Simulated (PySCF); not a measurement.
An unknown is described by computed data only.

Formula: C3H11N3Si.

| Property | Result |
| --- | --- |
| Dipole | 1.37 D [PBE0/def2-SVPD] |
| UV, first state | lowest singlet excitation: 5.31 eV (233 nm, f = 0.001) [TDDFT PBE0/def2-SVPD] |
| Triplet | lowest triplet excitation (Tamm–Dancoff): 5.02 eV [TDA PBE0/def2-SVPD] |
| 13C NMR | chemical shifts (computed TMS as zero) by class: 47.0 (2 C), 35.6 (1 C) ppm [GIAO PBE0/pcSseg-1] |
| 1H NMR | chemical shifts (computed TMS as zero) by class: 5.04 (1 H), 3.36 (2 H), 3.33 (2 H), 2.29 (2 H), 0.15 (2 H), -0.03 (2 H) ppm [GIAO PBE0/pcSseg-1] |
| Polarisability | 83.9 au [PBE0/def2-SVPD] |
| Rotational structure | rotational constants A, B, C: 4.832, 1.379, 1.188 GHz [GFN2-xTB] |
| NMR, other nuclei | isotropic shieldings of nuclei other than C and H, by class: 241 (2 N), 254 (1 N), 364 (1 Si) ppm [GIAO PBE0/pcSseg-1] |

The electronic properties come from PySCF, for the isolated species, density fitting. Levels stand in brackets. One conformer (not necessarily the lowest) at the GFN2-xTB geometry, without solvent, vibrations or thermal averaging. NMR values are class means; diastereotopic atoms form classes of their own.

**Question.** Propose a structure and show how it fits.

**Answer.** Numbering: `[NH2:1][CH2:2][SiH:3]1[NH:4][CH2:5][CH2:6][NH:7]1`. Its formula, C3H11N3Si, gives 1 degree of unsaturation: 1 ring and 0 π bonds in the structure found. 3 carbons fall into 2 classes; from least to most shielded: ring sp3 carbon bound to nitrogen [C5/C6] (47.0 ppm, 2 C), chain sp3 carbon bound to nitrogen [C2] (35.6 ppm). Hydrogen classes from least to most shielded: 1 H on an SiH silicon, Si3 (5.04 ppm), 2 H on 2 like atoms (sp3 carbon bound to nitrogen), C5/C6 (3.36 ppm), 2 H on 2 like atoms (sp3 carbon bound to nitrogen), C5/C6 (3.33 ppm), 2 H on an sp3 carbon bound to nitrogen, C2 (2.29 ppm), 2 H on 2 silicon-bound nitrogens, N4/N7 (0.15 ppm), 2 H on a primary amine nitrogen, N1 (-0.03 ppm). The other shieldings belong to: 241 ppm, silicon-bound nitrogen [N4/N7]; 254 ppm, primary amine nitrogen [N1]; 364 ppm, SiH silicon [Si3]. The optimised geometry has point group C1 and is an asymmetric top. Structure: `NC[SiH]1NCCN1`. The assignments are read from this structure; whether some other isomer fits the data as well wasn't checked.

Wall times with 18 atoms in the input: PBE0/pcSseg-1 NMR shielding, 23 s; TDDFT PBE0/def2-SVPD, 35 s. They ran on one thread of Arm Neoverse V1. Each time covers all that its run computed. The hosts were shared with other jobs, which can slow a run.
